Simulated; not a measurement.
Values are calculated unless marked as measured or tabulated.
All-electron atom: Rh in [Kr] 4d9 (not the ground configuration).

Level of theory: scalar-relativistic Kohn-Sham, BLYP, spin-polarised, spherical densities, finite nucleus; open shells are filled with parallel spins first (spin-orbit coupling, left out, can overturn this in heavy ions); Fermi nuclear charge, rms radius 4.4945 fm (a radial shooting solver on a logarithmic mesh with Libxc functionals).

Energy parts (eV):
| part | energy |
|---|---|
| total | -130196.378 |
| kinetic | 134838.910 |
| electron-nucleus | -314367.615 |
| Hartree | 53120.367 |
| exchange-correlation | -3788.040 |

Orbitals (lengths in bohr, moments of r in powers of bohr; r(90%) holds 90 % of the orbital's charge):
| orbital | occ. | eigenvalue (eV) | r(90%) |
|---|---|---|---|
| 1s up | 1 | -23039.00 | 0.0585 |
| 1s down | 1 | -23039.00 | 0.0585 |
| 2s up | 1 | -3337.436 | 0.219 |
| 2s down | 1 | -3337.297 | 0.219 |
| 2p up | 3 | -2991.094 | 0.201 |
| 2p down | 3 | -2990.989 | 0.201 |
| 3s up | 1 | -593.4982 | 0.576 |
| 3s down | 1 | -593.4265 | 0.576 |
| 3p up | 3 | -479.6598 | 0.589 |
| 3p down | 3 | -479.5786 | 0.589 |
| 3d up | 5 | -297.5123 | 0.588 |
| 3d down | 5 | -297.3864 | 0.588 |
| 4s up | 1 | -79.7072 | 1.43 |
| 4s down | 1 | -79.0975 | 1.43 |
| 4p up | 3 | -47.7304 | 1.61 |
| 4p down | 3 | -47.0927 | 1.61 |
| 4d up | 5 | -3.8344 | 2.84 |
| 4d down | 4 | -3.2734 | 2.93 |
| 5s up | 0 | -3.5367 | 5.35 |
| 5s down | 0 | -3.3563 | 5.46 |

The highest occupied level is 4d down at -3.273 eV. The configuration is held as typed, so some empty levels lie below it. The density falls to 0.001 e/bohr^3 at r = 4.21 bohr. The electron density at the nucleus is 1.238e+05 e/bohr^3 (large components only). Spin moment in Bohr magnetons: 1. The spin density at the nucleus is -0.6927 e/bohr^3 (1s -0.0130, 2s -0.2633, 3s 0.1225, 4s -0.5389).

Timing: the run behind this needed 0.26 s on one thread (processor not recorded).
